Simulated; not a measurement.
Species: Sr. Configuration: [Kr] 5s2.

Calculated with a radial shooting solver on a logarithmic mesh with Libxc functionals: Dirac Kohn-Sham, revPBE, spin-unpolarised, spherical densities, point nucleus.

Energy parts (eV):
| part | energy |
|---|---|
| total | -86531.711 |
| kinetic | 89136.477 |
| electron-nucleus | -208805.921 |
| Hartree | 36002.090 |
| exchange-correlation | -2864.358 |

Orbitals (lengths in bohr, moments of r in powers of bohr; r(90%) holds 90 % of the orbital's charge):
orbital  occ.  eigenvalue (eV)       <r^4>  r(90%)  small-component weight
1s1/2       2        -15931.88  0.00001102  0.0701                1.91e-02
2s1/2       2        -2156.968    0.002119   0.267                3.84e-03
2p1/2       2        -1962.652    0.001435   0.241                3.83e-03
2p3/2       4        -1894.252    0.001574   0.247                3.73e-03
3s1/2       2        -333.7293      0.1211   0.730                9.68e-04
3p1/2       2        -263.1882      0.1324   0.747                9.15e-04
3p3/2       4        -252.7036      0.1437   0.762                8.87e-04
3d3/2       4        -129.0275      0.1842   0.804                7.71e-04
3d5/2       6        -127.1976      0.1894   0.810                7.63e-04
4s1/2       2         -40.9054       6.789    1.99                1.81e-04
4p1/2       2         -23.6231       12.46    2.31                1.42e-04
4p3/2       4         -22.4661       13.62    2.36                1.37e-04
4d3/2       0          -1.2782       690.9    6.16                3.54e-05
4d5/2       0          -1.2323       735.4    6.26                3.44e-05
5s1/2       2          -3.4905       751.8    6.46                1.86e-05
5p1/2       0          -1.3288        2788    9.01                1.00e-05
5p3/2       0          -1.2692        3013    9.18                9.70e-06

The highest occupied level is 5s1/2 at -3.491 eV. Summed over all electrons, <r^2> = 70.06 bohr^2, which gives a Langevin (diamagnetic) susceptibility term of -55.5 x 10^-6 cm^3/mol. For comparison, the ionisation energy in NIST's Atomic Spectra Database is 5.695 eV (measured). In exact Kohn-Sham theory the highest level is minus the ionisation energy, but local and semilocal functionals leave it too shallow, through self-interaction and a potential that decays too fast; potentials with the right tail come closer. The density falls to 0.001 e/bohr^3 at r = 5.28 bohr.

The calculation behind this took 0.13 s (wall time) on one thread of Arm Neoverse V2. The host was shared, so the time is rough.
